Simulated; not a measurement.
Computed order of ionisation of francium. At each step one electron was removed from each of the four highest sub-shells of the ion before, moves of one valence electron (up to charge 6) and the configuration listed by NIST were tried, and the lowest configuration was kept. Level of theory: Dirac Kohn-Sham, relativistic LDA (MacDonald-Vosko exchange, VWN5 correlation), spin-unpolarised, spherical densities, finite nucleus; Fermi nuclear charge, rms radius of each element as measured or else 0.836 A^(1/3) + 0.57 fm (a radial shooting solver on a logarithmic mesh with Libxc functionals). Sub-shells are occupied by j as written (lower j first in brackets).

species    lowest configuration found  NIST configuration  margin to the next tried (eV)  IE (eV)  NIST IE (eV)       kind
Fr                           [Rn] 7s1                same                          1.526    4.177         4.073       exp.
Fr+                              [Rn]                same                         10.951   20.874            22  semi-emp.
Fr2+          [Hg] 6p(1/2: 2, 3/2: 3)                same                          5.091   30.345            34  semi-emp.
Fr3+          [Hg] 6p(1/2: 2, 3/2: 2)                same                          5.521   40.381            39     theory
Fr4+          [Hg] 6p(1/2: 2, 3/2: 1)                same                          5.971   50.890            50     theory
Fr5+          [Hg] 6p(1/2: 2, 3/2: 0)                same                          6.446   68.740            67     theory
Fr6+          [Hg] 6p(1/2: 1, 3/2: 0)                same                         14.942   81.057            80     theory
Fr7+                             [Hg]                same                         15.494   109.73           106     theory
Fr8+               [Xe] 4f14 5d10 6s1                same                         37.035   123.74           120     theory
Fr9+                   [Xe] 4f14 5d10                same                         39.431   179.97           179     theory
Fr10+    [Xe] 4f14 5d(3/2: 4, 5/2: 5)                same                          5.562   201.74           200     theory
Fr11+    [Xe] 4f14 5d(3/2: 4, 5/2: 4)                same                          5.781   224.05           222     theory
Fr12+    [Xe] 4f14 5d(3/2: 4, 5/2: 3)                same                          6.003   246.88           245     theory
Fr13+    [Xe] 4f14 5d(3/2: 4, 5/2: 2)                same                          6.229   270.20           269     theory

Reference values: NIST Atomic Spectra Database (exp. = measured, semi-emp. = semi-empirical, theory = theoretical value adopted there). Spin polarisation and multiplet splitting are left out, so open shells lie too high by an amount that depends on their filling.

Beside tabulated values, note that spin-unpolarised runs miss the spin-polarisation part of the exchange energy of open shells.

Run times: 15 timed runs behind this needed 0.2 to 5.6 s of wall time each (median 0.21 s), on one thread (processor not recorded).
